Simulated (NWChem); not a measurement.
|  | SMILES | formula | geometry optimised at |
|---|---|---|---|
| A | [SiH3][InH2] | InSiH5 | PBE0/def2-SVP |
| B | C[N+]#[C-]->[CuH] | C2H4CuN | PBE0/def2-SVP |
| C | OB1OCCO1 | C2H5BO3 | B3LYP/6-31G* (spherical d) |
| D | Br[Se]I | SeIBr | PBE0/def2-SVP |

### Question
Rank by dipole moment, lowest first, as NWChem gives it at TPSS/def2-SVP; def2 core potentials past Kr. Flexible species stand in one conformer each, which need not be the lowest.

### Answer
A (0.16 D), D (0.56 D), C (2.37 D), B (7.78 D)
